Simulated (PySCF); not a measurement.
What went wrong, or what changed?

The sound run of Eu(MeCOO)3 (singlet in the valence; each metal's 4f electrons, 6 of them, lie in its core potential, out of spins and levels) uses PySCF 2.14.0, RKS r2SCAN, Eu lcecp-1-SVP with ECP52, O def2-SVP, C def2-SVP, H def2-SVP; non-relativistic Hamiltonian with scalar-relativistic core potentials where named; density fitting; no spin-orbit coupling, grid (50, 194), threshold 1e-8 and 55 cycles at the relaxed geometry. This run, with dm0 from free metal ions and neutral atoms, differs:

```python
mol = gto.M(atom='''
Eu     0.00000     0.00000    -0.00114
O      2.08932    -0.19221     1.07512
O      2.09087     0.16192    -1.09908
C      2.73020    -0.01390    -0.01282
C      4.22872     0.00757     0.00334
H      4.63466    -0.01184    -1.01491
H      4.55804     0.92682     0.51315
H      4.60492    -0.83873     0.59540
O     -0.87820     1.90551     1.07512
O     -1.18566     1.72978    -1.09908
C     -1.35307     2.37137    -0.01282
C     -2.12092     3.65839     0.00333
H     -2.30707     4.01965    -1.01492
H     -3.08167     3.48397     0.51314
H     -1.57610     4.40735     0.59539
O     -1.21112    -1.71330     1.07512
O     -0.90520    -1.89170    -1.09908
C     -1.37714    -2.35748    -0.01282
C     -2.10780    -3.66597     0.00333
H     -2.32758    -4.00781    -1.01492
H     -1.47637    -4.41079     0.51314
H     -3.02883    -3.56861     0.59539''',
    basis={'Eu': 'lcecp-1-SVP', 'O': 'def2-SVP', 'C': 'def2-SVP', 'H': 'def2-SVP'},
    ecp={'Eu': 'lcecp-1-SVP'},
    charge=0, spin=0)
mf = dft.RKS(mol, xc='R2SCAN')
mf.grids.atom_grid = (10, 14)  # f atoms: unpruned
mf = mf.density_fit()  # fitting sets: Eu AutoAux, O def2-universal-JKFIT, C def2-universal-JKFIT, H def2-universal-JKFIT
mf.conv_tol = 1e-08; mf.max_cycle = 55
mf.kernel(dm0)
mf.nuc_grad_method().kernel()
```

What was changed, and how did it end?

The integration grid was changed. It converged in 12 cycles, -25.277 eV from the sound run, largest force component 46.26 eV/Å. These settings are unsound on purpose: the numbers aren't the compound's.
```
init E= -726.049924333628
cycle= 1 E= -720.585550157104  delta_E= 5.46  |g|= 1.69  |ddm|= 5.54
cycle= 2 E= -719.001930451186  delta_E= 1.58  |g|= 3.28  |ddm|= 4.36
cycle= 3 E= -721.117838511919  delta_E= -2.12  |g|= 0.322  |ddm|= 3.09
cycle= 4 E= -721.123622328648  delta_E= -0.00578  |g|= 0.29  |ddm|= 0.531
cycle= 5 E= -721.13964604336  delta_E= -0.016  |g|= 0.0634  |ddm|= 0.28
...
cycle= 10 E= -721.140547837664  delta_E= -5e-07  |g|= 0.000265  |ddm|= 0.00173
cycle= 11 E= -721.14054785701  delta_E= -1.93e-08  |g|= 3.47e-05  |ddm|= 0.000419
cycle= 12 E= -721.14054785706  delta_E= -5.09e-11  |g|= 3.89e-05  |ddm|= 7.23e-05
Extra cycle  E= -721.140547855766  delta_E= 1.29e-09  |g|= 8.96e-05  |ddm|= 0.000109
converged SCF energy = -721.140547855766
```

Run from Python with OMP_NUM_THREADS=4; the lines above give its settings. Where DIIS fails, smearing, a level shift and second-order steps follow.
It took 12 s on 4 threads of Arm Neoverse V2, with other jobs on the host.

No frequency check is given that shows the relaxed geometry to be a minimum. An lcecp potential fixes the number of 4f electrons, so in runs with it no electron can move into or out of that shell.
